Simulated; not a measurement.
Series: bare boron clusters. Isolated molecules, 0 K electronic values unless said otherwise. Each species was relaxed from one start; no search for lower structures was made at this level. Multiplicities of some members were assumed. Strings in code marks are SMILES.

The dipole moment from two functionals at the same geometries (PBE0-D3(BJ)/def2-SVP), both: PBE-D3(BJ)/def2-SVPD and B3LYP-D3(BJ)/def2-SVPD. B3LYP has the VWN-RPA correlation part, as in Gaussian.

| species | PBE-D3(BJ)/def2-SVPD (D) | B3LYP-D3(BJ)/def2-SVPD (D) |
|---|---|---|
| B8 wheel | 0.00 | 0.00 |
| B12 (quasi-planar) | 2.01 | 1.94 |
| B20 double ring | 0.00 | 0.00 |
| B24 double ring | 0.00 | 0.00 |
| B36 (hexagon with a central hole) | 2.33 | 2.20 |

Over these rows, drawn at random from the members with no instability flagged (it was tested for open shells, ions and some series alone), PBE minus B3LYP-D3(BJ): mean +0.04 D, from 0.00 D to +0.13 D.
